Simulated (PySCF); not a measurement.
C₂H₅ClO₂Si.
Atom-mapped SMILES: `[OH:1][Si@@H:2]1[O:3][CH2:4][C@H:5]1[Cl:6]` (hydrogens: H7 on O1; H8 on Si2; H9, H10 on C4; H11 on C5)

The calculation used PBE0-D3(BJ)/def2-SVP geometry optimisation, gas phase (PySCF 2.14.0).

Give the optimised bond lengths and angles.

```csv
bond,length (pm)
O1–Si2,164.8
Si2–O3,168.7
O3–C4,143.5
C4–C5,154.4
C5–Cl6,178.0
Si2–C5,189.9
O1–H7,96.2
Si2–H8,147.9
C4–H9,110.2
C4–H10,110.3
C5–H11,109.9
```

A selection of angles:
```csv
angle,degrees
Si2–O1–H7,117.8
O1–Si2–O3,114.7
O1–Si2–C5,121.5
O1–Si2–H8,104.9
O3–Si2–C5,79.9
O3–Si2–H8,117.1
C5–Si2–H8,117.9
Si2–O3–C4,94.8
O3–C4–C5,101.5
O3–C4–H9,111.3
O3–C4–H10,110.2
C5–C4–H9,111.5
C5–C4–H10,113.5
H9–C4–H10,108.7
C4–C5–Cl6,115.7
C4–C5–H11,113.5
Cl6–C5–H11,107.9
Si2–C5–C4,83.4
Si2–C5–Cl6,117.9
Si2–C5–H11,117.1
```

Torsions: O1–Si2–O3–C4 -125° (anticlinal); Si2–O3–C4–C5 6° (synperiplanar); O3–C4–C5–Cl6 -123° (anticlinal); O1–Si2–C5–C4 117° (anticlinal); H7–O1–Si2–O3 42° (synclinal).

O3 (silyl ether oxygen) is bent (angle 94.8°). The 4-membered ring Si2–O3–C4–C5 has internal angles of 79.9° to 101.5°; it is slightly puckered (a soft mode that the optimisation may not have finished), 0.04 Å rms from its mean plane, widest ring torsion 6°. Si2 (oxygen-bound silicon) has angles from 79.9° to 121.5°. The 2 O–Si bonds span 1.648 Å (O1–Si2, drawn single) to 1.687 Å (Si2–O3, drawn single), a spread of 0.039 Å.

Point group: C1 (no symmetry element, even within 0.4 Å). No PBE0-D3(BJ)/def2-SVP frequencies stand behind this structure, so it isn't proved a minimum. The numbers are those of one conformer (H–O1–Si2–O3 42°).

The PBE0-D3(BJ)/def2-SVP geometry optimisation behind this (11 atoms in its input) needed 30 s of wall time on one thread of Intel Xeon Platinum 8488C, with a peak memory of 0.54 GiB. The host was shared, so the time is rough.
